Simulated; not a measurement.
Reaction (formal exchange of groups at a B–F bond): `C=NB(F)F` + CH₄ → `C=NB(C)F` + H–F

Gas-phase electronic energies from the program, PBE0-D4/def2-TZVP geometries. CBS: MP2 limit from def2 TZ/QZ plus the TZ coupled-cluster correction, frozen cores. This one scheme is used for every species. Functionals use def2-TZVPP. Each species was taken in one conformer, which may not be the lowest.

(1) Is it downhill or uphill in electronic energy at CCSD(T)/CBS, and by how much? (Estimate.)

(2) What do these levels give: ωB97M-V, revPBE, r2SCAN0, LC-ωPBE, MP2/def2-SVP, CCSD(T)/def2-SVP? (An estimate is asked.)

Largest T1 diagnostic among the species: 0.013.

Results:

(1) The program gave: Uphill: ΔE = +1.35 eV.

(2) The calculation gave: ωB97M-V 1.41, revPBE 1.35, r2SCAN0 1.44, LC-ωPBE 1.38, MP2/def2-SVP 1.59, CCSD(T)/def2-SVP 1.59 eV.

From BLYP to BHLYP (50 % exact exchange), in def2-TZVPP and without D4, ΔE moves by +0.06 eV. Leaving LDA and LC-ωPBE aside and taking each functional with its dispersion term where it has one, the values, not all of them listed here, spread over 0.20 eV, from revPBE-D4 to BHLYP-D4. LDA lies −0.04 eV from PBE without D4.

Wall times of runs on species here (2 to 10 atoms): revPBE-D4/def2-TZVPP single point (4 runs), 0.15 to 2.1 s each; PBE0-D4/def2-TZVP vibrational analysis (4 runs), 1.2 s to 2.3 min each. They ran on 2 threads of AMD EPYC 7B13 or Arm Neoverse V2 (where recorded). Some hosts were shared, so the times are rough. The program was a development build.
